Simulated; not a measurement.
The structure below was handed to an optimiser as a first guess. Al3Si, start arrangement: rhombus, atoms in the order Al-Al-Al-Si.

```xyz
4

Al     0.0000     1.2132     0.0000
Al     2.1109     0.0000     0.0000
Al     0.0000    -1.2132     0.0000
Si    -2.1109     0.0000     0.0000
```
Charge 0, spin multiplicity 2.

Q: Where does a relaxation with PBE-D3(BJ)/def2-TZVP, unrestricted as run take it?

A: After 8 energy evaluations the energy has fallen by 18.1 kcal/mol and the atoms rearrange to a network that is planar, 4 bonds (3 Al with 2 neighbours, 1 Si with 2 neighbours). Against the start: No longer counted as bonds: Al1–Al3 (2.43 → 3.22 Å). The end point (C2v): minimum.

Final geometry:
Distances (Å): Al1–Al2 2.568, Al1–Si4 2.375, Al2–Al3 2.568, Al3–Si4 2.375; angles (°): Al2–Al1–Si4 98.4, Al1–Al2–Al3 77.7, Al2–Al3–Si4 98.4, Al1–Si4–Al3 85.5.

Another start of this set ends 0.58 kcal/mol lower at this level (planar, 5 bonds (2 Al with 2 neighbours, 1 Al with 3 neighbours, 1 Si with 3 neighbours); C2v). At the end point <S²> = 0.77. The multiplicity was held at 2; other spin states were not compared, and one may lie lower. Bonds are judged by distance (1.2 times the sum of covalent radii, 1.32 for bridging hydrogen, 1.5 where pieces are held stiffly; atoms across a flat four-ring of two O, N, S or halogen bridges, and doubly bridged s-block atoms, are not joined).
